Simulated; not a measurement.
input.yaml

```yaml
crystal:
  periodic: [false, false, false]
  atoms:
    - { symbol: Ge, position_ang: [0.0, 0.0, 0.0] }
    - { symbol: C, position_ang: [1.2381, 0.0, 1.7699] }
    - { symbol: H, position_ang: [0.2385, -0.3092, 2.1404] }
    - { symbol: H, position_ang: [2.0057, -0.7111, 2.1404] }
    - { symbol: H, position_ang: [1.4701, 1.0203, 2.1404] }
    - { symbol: H, position_ang: [1.7201, 0.0, 0.3225] }
    - { symbol: O, position_ang: [-0.8337, 1.4443, -0.5894] }
    - { symbol: H, position_ang: [-1.7915, 1.2136, -0.8118] }
    - { symbol: Cl, position_ang: [-1.0456, -1.8115, -0.7393] }
basis:
  gaussian: { orbitals: def2-SVP }
hamiltonian:
  xc: pbe
  dispersion: d4
relax:
  f_tol: 0.15
  max_steps: 25
  restrain:
    - { distance: [1, 5], at: 1.11, k: 30.0 }
    - { distance: [0, 1], at: 3.16, k: 30.0 }
    - { distance: [0, 5], at: 2.75, k: 30.0 }
```

Run as:

```bash
$ dft run input.yaml --threads 2 --pin off --max-ram 3072MiB --backend cpu --events-out ev --progress --plain --runs-dir out
```

Hardware: 2 threads of Intel(R) Xeon(R) Processor @ 2.50GHz (Skylake/Cascade Lake), with other jobs on the host.

Roughly how long does this run take, and how much memory?

77 s, with a peak of 0.16 GiB, for 20 ionic steps.
